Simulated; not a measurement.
Calculated with an electronic-structure code (gas phase, PBE0-D4/def2-TZVP geometries, no zero-point term in ΔE). CCSD(T)/CBS is the MP2 limit (def2-TZVPP, def2-QZVPP) plus CCSD(T) − MP2 in def2-TZVPP, frozen cores. DFT in def2-TZVPP. B3LYP here is the variant with VWN-RPA as its local correlation; programs differ in this. Each species was taken in one conformer, which may not be the lowest.

Reaction (formal exchange of groups at a C–N bond): `BN(C)[SiH3]` + `C[BH][AlH2]` → `CC[BH][AlH2]` + `BN[SiH3]`

```
       species  B3LYP energy (Eh)
 `BN(C)[SiH3]`         -412.13927
 `C[BH][AlH2]`         -309.00735
`CC[BH][AlH2]`         -348.33395
    `BN[SiH3]`         -372.82282
```

**Question.** Work out ΔE.

**Answer.** ΔE = (-348.33395) + (-372.82282) − (-412.13927) − (-309.00735) = -0.01015 Eh = -26.6 kJ/mol. CCSD(T)/CBS gives -27.3 kJ/mol.

**Question.** What do rigid-rotor, harmonic-oscillator terms from PBE0-D4/def2-TZVP frequencies (298.15 K, 1 bar) make of the CCSD(T)/CBS value? (Estimate.)

**Answer.** The program gave: ΔZPE = +1.2 kJ/mol, ΔH = -26.0 kJ/mol, ΔS = 11 J/(mol·K), ΔG = -29.2 kJ/mol. Modes under 50 cm⁻¹ make the entropy rough.

Largest T1 diagnostic among the species: 0.012.

In def2-TZVPP, CCSD(T) changes the Hartree–Fock value by +4.8 kJ/mol (the triples alone add +1.2 kJ/mol) and MP2 changes it by +4.3 kJ/mol. At CCSD(T), def2-SVP lies +3.4 kJ/mol from the extrapolated value and def2-TZVPP +1.1 kJ/mol.

Wall-clock times of runs on species here (9 to 12 atoms): PBE0-D4/def2-TZVPP single point (4 runs), 1 to 4.9 s each; MP2/def2-QZVPP single point (4 runs), 6 to 41 s each; PBE0-D4/def2-TZVP relaxation (4 runs), 6 s to 2.3 min each; CCSD(T)/def2-TZVPP single point (4 runs), 9.5 s to 11 min each. They ran on 2 to 4 threads of various AMD EPYC and Arm Neoverse processors (where recorded). Some hosts were shared with other jobs. The program was a development build.
